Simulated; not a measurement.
Results of a calculation; reference values are marked as such.
The oxygen ion O3+, 5 electrons, occupied as [He] 2s2 3d1 (not the ground configuration). Code: a radial shooting solver on a logarithmic mesh with Libxc functionals. Model: non-relativistic Kohn-Sham, PBE, spin-polarised, spherical densities, point nucleus; open shells are filled with parallel spins first.

X-ray form factor f0, the Fourier transform of the density (f0(0) = 5):

sin(theta)/lambda (1/angstrom)  f0 (electrons)
0.05                                     4.846
0.1                                      4.459
0.15                                     3.997
0.2                                      3.571
0.25                                     3.215
0.3                                      2.917
0.4                                      2.439
0.5                                      2.081
0.6                                      1.829
0.8                                      1.545
1                                        1.385
1.25                                     1.207
1.5                                      1.025
2                                        0.695

Timing: the calculation behind this needed 0.04 s on one thread (processor not recorded).
